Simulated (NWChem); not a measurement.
System: CH4AlF3O; SMILES of its parts OC.[Al]([F])([F])[F]

Input file for NWChem:

```
start job
memory heap 200 mb stack 900 mb global 1100 mb
geometry units angstroms noautosym nocenter noautoz
  Al    -0.061780     0.608253     0.016253
  F      1.473529     1.162235    -0.325153
  F     -0.841433     1.272154     1.317535
  F     -1.013920     0.141224    -1.266275
  C     -0.016667    -2.336125    -0.054383
  O      0.568946    -1.154040     0.564126
  H      0.159630    -2.327640    -1.131305
  H     -1.085115    -2.278582     0.143306
  H      0.410813    -3.222331     0.417606
  H      1.534006    -1.132818     0.431597
end
basis spherical
  * library cc-pvtz
end
dft
  xc pbe0
  iterations 150
  semidirect filesize 400000000
end
property
  efieldgrad
end
task dft property
```

NWChem printed, in part:

```
             Northwest Computational Chemistry Package (NWChem) 7.3.0
             --------------------------------------------------------

                             Geometry "geometry" -> ""
                             -------------------------

 Output coordinates in angstroms (scale by  1.889725989 to convert to a.u.)

  No.       Tag          Charge          X              Y              Z
 ---- ---------------- ---------- -------------- -------------- --------------
    1 Al                  13.0000    -0.06178000     0.60825300     0.01625300
    2 F                    9.0000     1.47352900     1.16223500    -0.32515300
    3 F                    9.0000    -0.84143300     1.27215400     1.31753500
    4 F                    9.0000    -1.01392000     0.14122400    -1.26627500
    5 C                    6.0000    -0.01666700    -2.33612500    -0.05438300
    6 O                    8.0000     0.56894600    -1.15404000     0.56412600
    7 H                    1.0000     0.15963000    -2.32764000    -1.13130500
    8 H                    1.0000    -1.08511500    -2.27858200     0.14330600
    9 H                    1.0000     0.41081300    -3.22233100     0.41760600
   10 H                    1.0000     1.53400600    -1.13281800     0.43159700

 Effective nuclear repulsion energy (a.u.)     330.0671048136

                              NWChem Property Module
                              ----------------------

  itol2e modified to match energy
  convergence criterion.

                                 NWChem DFT Module
                                 -----------------

 Summary of "ao basis" -> "ao basis" (spherical)
 ------------------------------------------------------------------------------
       Tag                 Description            Shells   Functions and Types
 ---------------- ------------------------------  ------  ---------------------
 Al                         cc-pvtz                 12       34   5s4p2d1f
 F                          cc-pvtz                 10       30   4s3p2d1f
 C                          cc-pvtz                 10       30   4s3p2d1f
 O                          cc-pvtz                 10       30   4s3p2d1f
 H                          cc-pvtz                  6       14   3s2p1d

  itol2e modified to match energy
  convergence criterion.

[...]

          -----------------------
          Electric field gradient
          -----------------------

 1 a.u. = 0.324123 10**(16) esu/cm**3  ( or statvolts/cm**2 ) = 0.97174 10**(22) v/m**2

 ------------------------------------------------------------
   Atom      X         Y         Z
 ------------------------------------------------------------
    1 Al  -0.11675   1.14943   0.03071
 ------------------------------------------------------------

 Electric field gradient in molecular frame (a.u.)
         XX             YY             ZZ             XY             XZ             YZ
 ------------------------------------------------------------------------------------------
        0.265648      -0.422135       0.156488       0.143839      -0.091653       0.353936

 Principal components (a.u.) and orientation
 of principal axis w.r.t. absolute frame                      Asymmetry parameter eta
 --------------------------------------------------------------------------------------
       -0.622233       0.335769       0.286464                       0.079238

       -0.187331      -0.473886       0.860430
        0.885770       0.297168       0.356515
       -0.424639       0.828929       0.364085

 ------------------------------------------------------------
   Atom      X         Y         Z
 ------------------------------------------------------------
    2 F    2.78457   2.19631  -0.61445
 ------------------------------------------------------------

 Electric field gradient in molecular frame (a.u.)
         XX             YY             ZZ             XY             XZ             YZ
 ------------------------------------------------------------------------------------------
       -0.530343       0.222165       0.308178      -0.193556       0.153796       0.096359

 Principal components (a.u.) and orientation
 of principal axis w.r.t. absolute frame                      Asymmetry parameter eta
 --------------------------------------------------------------------------------------
       -0.609633       0.371602       0.238031                       0.219100

        0.952204       0.038356      -0.303045
        0.243013       0.505959       0.827617
       -0.185073       0.861704      -0.472455

 ------------------------------------------------------------
   Atom      X         Y         Z
 ------------------------------------------------------------
    3 F   -1.59008   2.40402   2.48978
 ------------------------------------------------------------

 Electric field gradient in molecular frame (a.u.)
         XX             YY             ZZ             XY             XZ             YZ
 ------------------------------------------------------------------------------------------
        0.156419       0.130962      -0.287381       0.194306       0.378458      -0.265834

 Principal components (a.u.) and orientation
 of principal axis w.r.t. absolute frame                      Asymmetry parameter eta
 --------------------------------------------------------------------------------------
       -0.642831       0.383324       0.259507                       0.192612

       -0.469813       0.880897      -0.057421
        0.390037       0.265493       0.881694
        0.791926       0.391835      -0.468315

 ------------------------------------------------------------
   Atom      X         Y         Z
 ------------------------------------------------------------
    4 F   -1.91603   0.26687  -2.39291
 ------------------------------------------------------------

[...]
```

Level: PBE0/cc-pVTZ. The geometry was optimised at B3LYP/6-31G* (spherical d). NWChem prints the field gradient with the sign opposite to the second derivative of the potential.
